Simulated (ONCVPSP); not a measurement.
## Pseudopotential generation for At: ONCV, PBEsol, scalar-relativistic.

| Item | Value |
| --- | --- |
| Element | astatine |
| Generator | ONCVPSP 4.0.1 |
| Type | optimised norm-conserving Vanderbilt (ONCV) |
| Functional | PBEsol |
| Relativity | scalar-relativistic |
| Frozen core | [Xe] 4f14 |
| Valence charge | 17 |
| Reference configuration | 5d10 6s2 6p4.5 (charge +0.5) |
| Partial waves | 6s: rc 1.40 bohr, ncon 4, nbas 9, qcut 3.7 1/bohr, 3 projectors, debl 3.4 Ha; 6p: rc 2.25 bohr, ncon 4, nbas 8, qcut 3.8 1/bohr, 2 projectors, debl 1 Ha; 5d: rc 1.40 bohr, ncon 4, nbas 8, qcut 13.3 1/bohr, 1 projector |
| Local potential | polynomial inside 0.95 bohr (lpopt 5, dvloc0 3 Ha) |
| Core correction | Teter function, fcfact 3, rcfact 1 |

All-electron outer shells of the reference configuration (PBEsol, scalar-relativistic, ld1.x):

```tsv
shell	level (eV)	outermost node (bohr)	outermost maximum (bohr)
5s	-190.87	0.43	0.74
5p	-121.12	0.46	0.81
5d	-43.93	0.49	0.97
6s	-23.56	0.93	1.70
6p	-10.49	1.07	2.16
```

**Question.** Does this generation succeed?

**Answer.** No. ONCVPSP 4.0.1 stopped with "optimize: ERROR ps0norm > uunorm, code will stop": the continuity conditions at rc already need more norm inside rc than the all-electron wave has, so norm conservation cannot be met. It happened in the s channel.

The ONCVPSP run behind this lasted 0.54 s of wall time on one thread (processor not recorded).
